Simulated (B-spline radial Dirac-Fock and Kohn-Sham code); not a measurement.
Binding energies of Ds⁴⁰⁺ at several levels of theory

System: the Ds⁴⁰⁺ ion, [Xe] 4f14 5d2 (predicted ground configuration).

The density-functional columns are spherical, spin-unpolarised Dirac-Kohn-Sham results without Breit or QED terms: −ε is minus the orbital energy of the initial state and ΔSCF the difference of two total energies. The reference in the last column comes from Dirac-Fock ΔSCF + Breit + QED. All numbers are from a B-spline atomic structure program, in eV; a selection of levels is shown. For the 1s level of heavy atoms much of the gap between ΔSCF and the reference is the Breit and QED part, -1415.7 eV here; for other levels the error of the functional can be larger.

```csv
level,LDA −ε,LDA ΔSCF,Dirac-Fock
K,183464.0,184559.6,183110.5
L1,38055.6,38289.3,38243.7
L2,37109.3,37421.5,37170.1
L3,27334.2,27545.6,27513.0
M1,11141.8,11224.9,11299.2
M2,10677.6,10768.0,10796.8
M3,8317.0,8390.7,8447.8
M4,7583.3,7669.9,7685.7
M5,7169.4,7251.2,7277.9
N1,4081.7,4125.2,4182.3
N2,3855.5,3899.7,3940.3
N3,3174.2,3213.1,3258.5
N4,2819.8,2859.8,2885.3
N5,2705.9,2744.6,2771.2
N6,2243.9,2285.7,2287.0
N7,2209.9,2251.0,2253.9
O1,1931.3,1956.8,1964.3
O2,1827.0,1852.3,1846.7
O3,1598.6,1621.0,1620.1
"O4,5",1415.7,1437.4,1433.8
```

Values without a named source are computed, but for edge energies of neutral atoms, which are taken from tables.
